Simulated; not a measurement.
Reactions of `C[O][In]([NH2])[SH]`.

Isolated molecules relaxed with PBE0-D4/def2-TZVP; ΔE leaves out vibrations. CCSD(T)/CBS adds triple-zeta CCSD(T) − MP2 to the extrapolated MP2 energy (def2 sets, frozen cores). This one scheme is used for every species. Functionals use def2-TZVPP. B3LYP here is the variant with VWN-RPA as its local correlation; programs differ in this. No spin–orbit coupling; open shells (•) take unrestricted orbitals. def2 core potentials past Kr. For Br, In outer-core shells are correlated without core-valence functions, which leaves a few kJ/mol of doubt a bond. Scalar relativity is left out up to krypton. Each species was taken in one conformer, which may not be the lowest.

```csv
reaction,CCSD(T)/CBS(def2) (kcal/mol)
`C[O][In]([NH2])[SH]` → `[CH2]` (triplet) + `[NH2][In]([OH])[SH]`,89.4
`C[O][In]([NH2])[SH]` + HBr → `[NH2][In]([SH])[Br]` + CH₃OH,-27.5
`C[O][In]([NH2])[SH]` + NH₃ → `[NH2][In]([NH2])[SH]` + CH₃OH,4.6
`C[O][In]([NH2])[SH]` + H₂S → `[NH2][In]([SH])[SH]` + CH₃OH,?
`C[O][In]([NH2])[SH]` + H–F → `C[O][In]([F])[SH]` + NH₃,?
`C[O][In]([NH2])[SH]` + `O[SiH3]` → `[NH2][In]([SH])[O][SiH3]` + CH₃OH,-6.5
`C[O][In]([NH2])[SH]` + H₂O → `C[O][In]([OH])[SH]` + NH₃,?
`C[O][In]([NH2])[SH]` + NH₃ → `C[O][In]([NH2])[NH2]` + H₂S,20.8
`C[O][In]([NH2])[SH]` → `C[O][In][NH2]`• + `[SH]`•,78.0
`C[O][In]([NH2])[SH]` + `BN[SiH2]Cl` → `BN[SiH](C)Cl` + `[NH2][In]([OH])[SH]`,-27.5
```

Problem. Fill in the missing values. (Estimate.)

Solution. Computed: `C[O][In]([NH2])[SH]` + H₂S → `[NH2][In]([SH])[SH]` + CH₃OH: -15.6 kcal/mol; `C[O][In]([NH2])[SH]` + H–F → `C[O][In]([F])[SH]` + NH₃: -10.6 kcal/mol; `C[O][In]([NH2])[SH]` + H₂O → `C[O][In]([OH])[SH]` + NH₃: -3.5 kcal/mol.

Largest T1 diagnostic: 0.021, for `C[O][In][NH2]`•.

Wall times of runs on species here (2 to 12 atoms): PBE0-D4/def2-TZVPP single point (21 runs), 0.15 to 15 s each; PBE0-D4/def2-TZVP vibrational analysis (18 runs), 0.8 s to 6.7 min each. They ran on 2 to 4 threads of various AMD EPYC, Arm Neoverse and Intel Xeon processors (where recorded). Some hosts were shared, so the times are rough. The program was a development build.
